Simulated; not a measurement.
Results at the PBE0-D4/def2-TZVP geometry: LUMO energy (B3LYP/def2-TZVPP) -2.02 eV; LUMO energy (ωB97M-V/def2-TZVPP) 0.01 eV; HOMO–LUMO gap (ωB97M-V/def2-TZVPP) 9.77 eV.

Each molecule was computed in one conformer, which needn't be the lowest.

(1) Which molecule gave them?
A. `C[N](C)[Cd][Cl]`
B. `CC(C)[O][Cd][NH2]`
C. `CC(C)[O][Cd][O]C(C)C`
D. `[SiH3][O][Cd][SH]`

Results:

(1) D. The others give `CC(C)[O][Cd][O]C(C)C`: -1.33, 0.71, 10.28; `C[N](C)[Cd][Cl]`: -1.63, 0.38, 8.70; `CC(C)[O][Cd][NH2]`: -1.11, 0.81, 10.22.

B3LYP here is the variant with VWN-RPA as its local correlation; programs differ in this.

Wall times of runs on species here: PBE0-D4/def2-TZVP vibrational analysis (3 runs), 94 s to 2.6 min each. They ran on 2 to 4 threads of AMD EPYC 7R13 or Arm Neoverse V2, plus one NVIDIA H100 GPU for one of the runs. Shared hosts and GPUs; development build.
